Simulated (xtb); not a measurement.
Zr4Hf2O4(OH)4(HCO2)12, Hf opposite (charge 0, multiplicity 1), xtb with GFN2-xTB. The run did not converge; its last values are not results.

```
xtb start.xyz --ohess tight --gfn 2 --chrg 0 --uhf 0 --iterations 400

# start.xyz
66

Hf     2.429200    -0.000400     0.000500
Zr     0.001300     2.461600    -0.001700
Zr    -0.001000     0.000200     2.461100
Hf    -2.428300     0.001100    -0.001100
Zr    -0.003300    -2.461300     0.001900
Zr     0.000300    -0.001400    -2.462400
O      1.539700     1.578800     1.577500
H      2.109700     2.139300     2.136400
O      1.021800     1.037600    -1.039200
O      1.020900    -1.039700     1.039600
O      1.538300    -1.577500    -1.576900
H      2.106200    -2.137900    -2.137900
O     -1.021400     1.040300     1.038900
O     -1.538000     1.578500    -1.579400
H     -2.107000     2.139100    -2.139200
O     -1.542700    -1.577900     1.578900
H     -2.111200    -2.137900     2.139800
O     -1.023500    -1.040100    -1.041000
O      3.558400     2.020400    -0.134000
O      1.957200     3.604400    -0.096500
C      3.122600     3.187100    -0.287000
H      3.868300     3.945600    -0.619200
O      3.556000    -0.137200     2.022900
O      1.953200    -0.095100     3.605100
C      3.119600    -0.285000     3.190000
H      3.867100    -0.603200     3.952800
O      3.553600    -2.024700     0.136600
O      1.950000    -3.606300     0.099200
C      3.117100    -3.191600     0.285900
H      3.865200    -3.954600     0.602500
O      3.557800     0.129900    -2.020300
O      1.957200     0.093700    -3.605100
C      3.122600     0.283100    -3.187200
H      3.868300     0.617000    -3.944900
O     -0.153800     3.577100     1.984000
O     -0.154200     1.986200     3.575300
C     -0.327600     3.153700     3.151500
H     -0.658200     3.907100     3.904700
O     -1.952100     3.606400     0.095200
O     -3.554600     2.024100     0.134800
C     -3.117600     3.190300     0.288200
H     -3.863200     3.950700     0.616800
O      0.157800     3.574600    -1.988600
O      0.156400     1.982300    -3.578500
C      0.335200     3.149000    -3.154700
H      0.675700     3.899300    -3.906600
O     -1.956000     0.097800     3.604500
O     -3.557000     0.136400     2.020400
C     -3.121200     0.289400     3.187100
H     -3.867700     0.617700     3.946600
O      0.154800    -1.984200     3.577400
O      0.156000    -3.576200     1.987300
C      0.330400    -3.151700     3.154400
H      0.669100    -3.902700     3.906600
O     -3.558600    -2.020200    -0.133800
O     -1.958200    -3.605100    -0.094900
C     -3.123600    -3.187400    -0.284800
H     -3.870800    -3.946800    -0.611500
O     -3.557600    -0.133100    -2.021600
O     -1.955500    -0.099400    -3.604600
C     -3.121700    -0.287200    -3.188000
H     -3.869200    -0.610900    -3.948500
O     -0.160400    -3.576100    -1.983800
O     -0.159700    -1.986500    -3.576400
C     -0.332600    -3.154000    -3.152100
H     -0.669700    -3.906600    -3.903400
```

The last lines of the output:

```
      80    262.40    -0.49068 ( 99.87%)    -0.56543 (  0.13%)    -0.49078
      81    264.39    -0.48676 ( 99.87%)    -0.56318 (  0.13%)    -0.48685
      82    264.40    -0.48675 ( 99.87%)    -0.56318 (  0.13%)    -0.48685
      83    269.79    -0.47631 ( 99.88%)    -0.55720 (  0.12%)    -0.47641
      84    276.83    -0.46309 ( 99.89%)    -0.54957 (  0.11%)    -0.46318
   ------------------------------------------------------------------------

   temp. (K)  partition function   enthalpy   heat capacity  entropy
                                   cal/mol     cal/K/mol   cal/K/mol   J/K/mol
 298.15  VIB  0.686E+29            40184.845    215.739    258.263
         ROT  0.186E+08              888.752      2.981     36.243
         INT  0.128E+37            41073.598    218.720    294.507
         TR   0.504E+29             1481.254      4.968     47.550
         TOT                       42554.8515   223.6880   342.0569  1431.1663

       T/K    H(0)-H(T)+PV         H(T)/Eh          T*S/Eh         G(T)/Eh
   ------------------------------------------------------------------------
    298.15    0.678155E-01    0.396686E+00    0.162522E+00    0.234164E+00
   ------------------------------------------------------------------------

         :::::::::::::::::::::::::::::::::::::::::::::::::::::
         ::                  THERMODYNAMIC                  ::
         :::::::::::::::::::::::::::::::::::::::::::::::::::::
         :: total free energy        -175.277991190637 Eh   ::
         ::.................................................::
         :: total energy             -175.512154851864 Eh   ::
         :: zero point energy           0.328870481225 Eh   ::
         :: G(RRHO) w/o ZPVE           -0.094706819998 Eh   ::
         :: G(RRHO) contrib.            0.234163661227 Eh   ::
         :::::::::::::::::::::::::::::::::::::::::::::::::::::

optimized geometry written to: xtbopt.xyz

           -------------------------------------------------
          | TOTAL ENERGY             -175.512154851864 Eh   |
          | TOTAL ENTHALPY           -175.115468898070 Eh   |
          | TOTAL FREE ENERGY        -175.277991190637 Eh   |
          | GRADIENT NORM               0.001146271504 Eh/α |
          | HOMO-LUMO GAP               3.334285831421 eV   |
           -------------------------------------------------

------------------------------------------------------------------------
```
